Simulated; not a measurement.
Correlation energies from several functionals, in hartree. Species: Mo+ [Kr] 4d5; Re [Xe] 4f14 5d5 6s2; Cr21+ [He] 2s1; Cn [Rn] 5f14 6d10 7s2. All-electron calculation, non-relativistic Kohn-Sham, exchange-only PBE, spin-polarised, spherical densities, point nucleus. Program: a radial shooting solver on a logarithmic mesh with Libxc functionals. Every spin shell is full or empty, so the densities are truly spherical. Functionals are evaluated on that one density, not self-consistently.

functional      Mo+       Re      Cr21+       Cn
PW92        -3.7951  -7.6633   -0.30794  -12.201
VWN5        -3.8127  -7.6955   -0.30887  -12.248
PZ          -3.7879  -7.6631   -0.30797  -12.219
PBEsol      -2.3547  -5.0164  -0.077595  -8.2388
P86         -2.3465  -5.0357   -0.16480  -8.2911
PW91        -2.2435  -4.8025  -0.083833  -7.9212
revTPSS     -2.0959  -4.5090  -0.059174  -7.4641
r2SCAN      -2.0847  -4.5519  -0.061862  -7.4727
Tao-Mo      -1.9886  -4.3660  -0.041570  -7.2883

Cost: 4 timed runs behind this took 0.05 to 0.29 s of wall time each, on one thread (processor not recorded).
